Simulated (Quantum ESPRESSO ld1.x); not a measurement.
Question: The mean radii <r> (bohr) of the occupied orbitals of an atom or ion are listed with their occupations. Calculated with ld1.x of Quantum ESPRESSO 7.5: Dirac Kohn-Sham, LDA (Slater exchange, Perdew-Zunger correlation), spin-unpolarised, spherical densities, point nucleus.

orbital  occ.      <r>
1s1/2       2  0.01426
2s1/2       1  0.05703
5s1/2       1   0.3970

Name the element and its charge. Open shells, if any, fill j = l - 1/2 first.

Answer: Z = 89, actinium, charge +85: Ac85+ in [He] 2s1 5s1. The 1s radius gives Z: for a bare nucleus <r> = (2 gamma + 1)/(2Z) with gamma = sqrt(1 - (Z/c)^2), 0.01416 bohr for Z = 89, and screening makes it slightly larger (0.01426 here). The occupations add up to 4, and the charge is Z minus that.

Run time: the run behind this needed 0.57 s (wall time) on one thread (processor not recorded).
